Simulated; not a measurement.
Results of a calculation; reference values are marked as such.
Q: Ionisation of No+, [Rn] 5f14 7s1, to No2+, [Rn] 5f14, under several functionals. Dirac Kohn-Sham, spin-unpolarised, spherical densities, finite nucleus; a radial shooting solver on a logarithmic mesh with Libxc functionals. Known Delta-SCF values: HCTH/407 13.039 eV; PBEsol 12.831 eV. What does BLYP give, and what is its highest occupied eigenvalue?

A: 13.076 eV by Delta-SCF; the 7s1/2 eigenvalue is -9.868 eV. NIST: 12.93 eV (theoretical).

Beside tabulated values, note that spin-unpolarised runs miss the spin-polarisation part of the exchange energy of open shells.

Time and hardware: 16 timed runs behind this took 0.18 to 0.2 s of wall time each (median 0.19 s), on one thread (processor not recorded).
